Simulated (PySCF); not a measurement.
Ground-state electric properties of a mixed set of molecules.

All values: PBE0/def2-SVPD (PySCF) at GFN2-xTB geometries, gas phase, one conformer each. Core orbitals are frozen in the response; Δα² is half the sum of the squared differences of the principal polarisabilities.

Question: Rank by HOMO–LUMO gap, lowest first.
A. `FC1=CSC=C1`
B. `C#C[C@@H](C)C(=C)C`
C. `FC(Cl)Cl`
D. `C#C/C=C/C(=O)O`
E. `C=C[C@@H](C)C1=CC1`
F. `C=C1C=CC(OC)=C1F`

Answer: F (4.12 eV), D (5.38 eV), A (6.41 eV), E (6.71 eV), B (7.47 eV), C (8.62 eV).

Question: Rank by polarisability anisotropy Δα, highest first.
A. dichlorofluoromethane, `FC(Cl)Cl`
B. `[CH2:1]=[C:2]1[CH:3]=[CH:4][C:5]([O:6][CH3:7])=[C:8]1[F:9]` with C4–C5–O6–C7 180°
C. `C[C@@H]1[C@H]2C[C@@H]3[C@H]2[C@H]13`
D. `[CH3:1][O:2][c:3]1[cH:4][cH:5][cH:6][c:7]([F:8])[cH:9]1` with C1–O2–C3–C4 180° (3-fluoroanisole)
E. `[CH:1]#[C:2]/[CH:3]=[CH:4]/[C:5](=[O:6])[OH:7]` with C3–C4–C5–O6 0°, C4–C5–O7–H 180°
F. `[CH3:1][O:2][C@@:3]12[CH:4]=[CH:5][C@@H:6]1[CH:7]=[C:8]2[F:9]` with C1–O2–C3–C4 76°

Answer: E (10.89 Å³), B (9.69 Å³), D (7.56 Å³), F (3.67 Å³), A (2.31 Å³), C (1.95 Å³).

Question: Rank by HOMO energy, lowest first.
A. `C=C1C=CC(OC)=C1F`
B. `C#C[C@@H](C)C(=C)C`
C. `C#C/C=C/C(=O)O`
D. `C=C[C@@H](C)C1=CC1`
E. `COc1cccc(F)c1`
F. `FC(Cl)Cl`

Answer: F (-9.27 eV), C (-7.71 eV), B (-7.15 eV), D (-6.89 eV), E (-6.68 eV), A (-6.02 eV).

All values together:

```json
{"SMILES": "C[C@@H]1[C@H]2C[C@@H]3[C@H]2[C@H]13", "formula": "C7H10", "μ (D)": "0.18", "HOMO (eV)": "-7.12", "LUMO (eV)": "0.97", "α (Å³)": "10.77", "Δα (Å³)": "1.95", "electrons": "52", "α per electron (Å³)": "0.207"}
{"SMILES": "C=C1C=CC(OC)=C1F", "formula": "C7H7FO", "μ (D)": "0.23", "HOMO (eV)": "-6.02", "LUMO (eV)": "-1.90", "α (Å³)": "13.30", "Δα (Å³)": "9.69", "electrons": "66", "α per electron (Å³)": "0.202"}
{"SMILES": "C#C/C=C/C(=O)O", "formula": "C5H4O2", "μ (D)": "1.75", "HOMO (eV)": "-7.71", "LUMO (eV)": "-2.33", "α (Å³)": "10.76", "Δα (Å³)": "10.89", "electrons": "50", "α per electron (Å³)": "0.215"}
{"SMILES": "CC(=S)S[SiH](Cl)Cl", "formula": "C2H4Cl2S2Si", "μ (D)": "1.57", "HOMO (eV)": "-6.83", "LUMO (eV)": "-2.40", "α (Å³)": "17.56", "Δα (Å³)": "7.36", "electrons": "96", "α per electron (Å³)": "0.183"}
{"SMILES": "C#C[C@@H](C)C(=C)C", "formula": "C7H10", "μ (D)": "0.94", "HOMO (eV)": "-7.15", "LUMO (eV)": "0.32", "α (Å³)": "12.02", "Δα (Å³)": "3.66", "electrons": "52", "α per electron (Å³)": "0.231"}
{"SMILES": "Fc1ccsc1", "formula": "C4H3FS", "μ (D)": "1.25", "HOMO (eV)": "-7.09", "LUMO (eV)": "-0.68", "α (Å³)": "9.09", "Δα (Å³)": "4.49", "electrons": "52", "α per electron (Å³)": "0.175"}
{"SMILES": "FC(Cl)Cl", "formula": "CHCl2F", "μ (D)": "1.30", "HOMO (eV)": "-9.27", "LUMO (eV)": "-0.64", "α (Å³)": "6.43", "Δα (Å³)": "2.31", "electrons": "50", "α per electron (Å³)": "0.129"}
{"SMILES": "CO[C@@]12C=C[C@@H]1C=C2F", "formula": "C7H7FO", "μ (D)": "1.18", "HOMO (eV)": "-7.05", "LUMO (eV)": "-0.76", "α (Å³)": "11.52", "Δα (Å³)": "3.67", "electrons": "66", "α per electron (Å³)": "0.175"}
{"SMILES": "C=C[C@@H](C)C1=CC1", "formula": "C7H10", "μ (D)": "0.79", "HOMO (eV)": "-6.89", "LUMO (eV)": "-0.18", "α (Å³)": "12.16", "Δα (Å³)": "4.47", "electrons": "52", "α per electron (Å³)": "0.234"}
{"SMILES": "COc1cccc(F)c1", "formula": "C7H7FO", "μ (D)": "1.47", "HOMO (eV)": "-6.68", "LUMO (eV)": "-0.31", "α (Å³)": "12.64", "Δα (Å³)": "7.56", "electrons": "66", "α per electron (Å³)": "0.192"}
```

Conformers: `[CH2:1]=[C:2]1[CH:3]=[CH:4][C:5]([O:6][CH3:7])=[C:8]1[F:9]` with C4–C5–O6–C7 180°; `[CH:1]#[C:2]/[CH:3]=[CH:4]/[C:5](=[O:6])[OH:7]` with C3–C4–C5–O6 0°, C4–C5–O7–H 180°; `[CH3:1][C:2](=[S:3])[S:4][SiH:5]([Cl:6])[Cl:7]` with C1–C2–S4–Si5 176°, C2–S4–Si5–Cl6 -70°; `[CH:1]#[C:2][C@@H:3]([CH3:4])[C:5](=[CH2:6])[CH3:7]` with C2–C3–C5–C6 -37°; `[CH3:1][O:2][C@@:3]12[CH:4]=[CH:5][C@@H:6]1[CH:7]=[C:8]2[F:9]` with C1–O2–C3–C4 76°; `[CH2:1]=[CH:2][C@@H:3]([CH3:4])[C:5]1=[CH:6][CH2:7]1` with C1–C2–C3–C4 122°, C2–C3–C5–C6 -117°; `[CH3:1][O:2][c:3]1[cH:4][cH:5][cH:6][c:7]([F:8])[cH:9]1` with C1–O2–C3–C4 180°.

Q: How closely does the mean polarisability follow the number of electrons in this set?

A: The correlation coefficient is 0.83; α per electron runs from 0.129 to 0.234 Å³.

Cost: 10 timed runs behind this (TDDFT PBE0/def2-SVPD; inputs of 5 to 17 atoms) took 4.9 s to 1.9 min of wall time each (median 61 s), on one thread of Arm Neoverse N1 or Arm Neoverse V1 (where recorded). Some hosts were shared with other jobs.
